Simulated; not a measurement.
Consider the formal exchange of groups at a B–O bond: `BOB1CO1` + `C#CC[SiH3]` → `BC([SiH3])C#C` + `OB1CO1`.

Gas-phase electronic energies from the program, PBE0-D4/def2-TZVP geometries. CCSD(T)/CBS adds triple-zeta CCSD(T) − MP2 to the extrapolated MP2 energy (def2 sets, frozen cores). DFT in def2-TZVPP. B3LYP here is the variant with VWN-RPA as its local correlation; programs differ in this. One conformer a species, not always the lowest.

`BOB1CO1`:

Z-matrix (Å, degrees):
```
C
O 1 1.522
B 1 1.502 2 52.2
H 1 1.086 2 112.2 3 114.9
H 1 1.086 2 112.2 3 -114.9
O 3 1.352 1 155.8 2 177.5
B 6 1.364 3 126.2 1 163.1
H 7 1.195 6 117.0 3 173.4
H 7 1.198 6 119.9 3 -7.4
```

`C#CC[SiH3]`:

```xyz
10

C     0.313   -1.464   -1.841
C    -0.054   -1.052   -0.774
C    -0.465   -0.500    0.497
Si    0.180    1.267    0.704
H     0.631   -1.842   -2.783
H    -1.556   -0.488    0.579
H    -0.088   -1.111    1.324
H    -0.359    2.126   -0.379
H     1.663    1.268    0.650
H    -0.265    1.797    2.022
```

`BC([SiH3])C#C`:

```xyz
12

B    -0.297   -1.631   -0.359
C     0.129   -0.173   -0.612
Si    1.126    0.235    0.986
C    -0.890    0.841   -0.717
C    -1.734    1.697   -0.767
H    -1.372   -1.881    0.096
H     0.497   -2.506   -0.546
H     0.896   -0.075   -1.390
H     0.260    0.069    2.178
H     1.571    1.643    0.869
H     2.304   -0.664    1.088
H    -2.489    2.444   -0.824
```

`OB1CO1`:

```xyz
7

O     0.098    0.812    1.627
B    -0.171    0.139    0.499
C     0.009   -0.411   -0.893
O    -1.164   -0.622    0.036
H     0.943    1.267    1.609
H     0.549   -1.333   -1.095
H    -0.263    0.147   -1.784
```

```csv
level,ΔE (kcal/mol),difference from CCSD(T)/CBS
PBE-D4,20.7,-2.5
r2SCAN-D4,22.2,-1.0
PBE0-D4,21.4,-1.8
B3LYP-D4,24.1,0.9
ωB97X-V,23.5,0.3
ωB97M-V,23.1,-0.1
B2PLYP,24.7,1.5
PBE,21.4,-1.8
r2SCAN,22.4,-0.8
PBE0,22.1,-1.1
B3LYP,25.2,2.0
HF/def2-TZVPP,28.9,5.7
MP2/def2-TZVPP,22.5,-0.7
SCS-MP2/def2-TZVPP,24.0,0.8
CCSD/def2-TZVPP,24.1,0.9
CCSD(T)/def2-TZVPP,23.3,0.1
HF/def2-QZVPP,29.1,5.9
MP2/def2-QZVPP,22.5,-0.7
SCS-MP2/def2-QZVPP,24.0,0.8
HF/CBS(def2),29.1,5.9
MP2/CBS(def2),22.4,-0.8
CCSD/CBS(def2),23.9,0.7
CCSD(T)/CBS,23.2,0
```

Largest T1 diagnostic among the species: 0.015.

In def2-TZVPP, CCSD(T) changes the Hartree–Fock value by −5.6 kcal/mol (the triples alone add −0.7 kcal/mol) and MP2 changes it by −6.4 kcal/mol. The D4 term adds −1.2 kcal/mol with B3LYP and −0.6 kcal/mol with PBE0; it sums over pairs of atoms, weighted by their polarisabilities, and B3LYP, whose exchange is more repulsive, gets the larger term.

CCSD(T)/CBS has its own doubt, a few kJ/mol and more with outer-core shells, so smaller differences from it don't rank the levels.

Wall-clock times of runs on species here (7 to 12 atoms): PBE-D4/def2-TZVPP single point (4 runs), 1 to 2.2 s each on 2 to 4 threads; B3LYP-D4/def2-TZVPP single point (4 runs), 1.8 to 3.7 s each on 2 to 4 threads; wB97X-V/def2-TZVPP single point (4 runs), 2.5 to 6.5 s each on 2 to 4 threads; wB97M-V/def2-TZVPP single point (4 runs), 3.5 to 8.5 s each on 2 to 4 threads; PBE0-D4/def2-TZVP relaxation (4 runs), 12 s to 3.1 min each on 2 to 4 threads; PBE0-D4/def2-TZVP vibrational analysis (3 runs), 60 s to 1.9 min each on 2 threads. They ran on various AMD EPYC, Arm Neoverse and Intel Xeon processors. The hosts were shared with other jobs. The program was a development build.
